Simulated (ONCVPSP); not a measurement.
## uranium (U): excitation energies, all-electron against ONCV

uranium, optimised norm-conserving Vanderbilt (ONCV), made with ONCVPSP 4.0.1 (LDA (Perdew-Zunger), scalar-relativistic). Core [Xe] 4f14 5d10, reference 5f3 6s2 6p6 6d1 7s2. Waves: 6s+7s: rc 2.65 bohr, ncon 3, nbas 6, qcut 3.4 1/bohr, 2 projectors; 6p: rc 1.80 bohr, ncon 4, nbas 9, qcut 3.9 1/bohr, 2 projectors, debl 3.1 Ha; 6d: rc 4.00 bohr, ncon 4, nbas 8, qcut 3.3 1/bohr, 1 projector; 5f: rc 1.70 bohr, ncon 5, nbas 9, qcut 8.1 1/bohr, 2 projectors, debl 3 Ha. Local part: polynomial inside 1.55 bohr (lpopt 4, dvloc0 4 Ha). Core correction: Teter function, fcfact 5.75, rcfact 1.5.

Energies are relative to the spin-unpolarised reference configuration 5f3 6s2 6p6 6d1 7s2; without spin polarisation the order of configurations can differ from experiment. Not all tests gave a result: 1 of 4 tests not solved or not reliable.

```csv
valence configuration,charge,ΔE all-electron (eV),error AE − PS (meV)
5f3 6s2 6p6 6d1 7s1,+1,6.931,-5.7
5f3 6s2 6p6 6d1 7s0,+2,19.277,-24
5f4 6s2 6p6 6d0 7s1,+1,6.344,-70
```

Levels in the configuration 5f4 6s2 6p6 6d0 7s1:

```
level  all-electron (eV)  pseudo (eV)
   5f             -6.816       -6.796
   6s            -51.521      -51.160
   6p            -27.418      -27.388
   7s             -8.989       -8.970
```

The ONCVPSP run behind this took 4.1 s (wall time) on one thread (processor not recorded).
